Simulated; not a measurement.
Values are calculated unless marked as measured or tabulated.
All-electron atom: Re+ in [Kr] 4d10 4f14 5s2 5p5.75 5d5.25 6s1 (fractional occupations, a model configuration). Level of theory: Dirac Kohn-Sham, LDA (Slater exchange, Perdew-Wang correlation), spin-unpolarised, spherical densities, point nucleus; open shells fill j = l - 1/2 first (a radial shooting solver on a logarithmic mesh with Libxc functionals).

X-ray form factor f0, the Fourier transform of the density (f0(0) = 74):

sin(theta)/lambda (1/angstrom),f0 (electrons)
0.05,73.049
0.1,70.520
0.15,67.107
0.2,63.404
0.25,59.733
0.3,56.224
0.4,49.841
0.5,44.332
0.6,39.609
0.8,31.971
1,26.166
1.25,21.041
1.5,17.774
2,14.051

The calculation behind this took 0.21 s of wall time on one thread (processor not recorded).
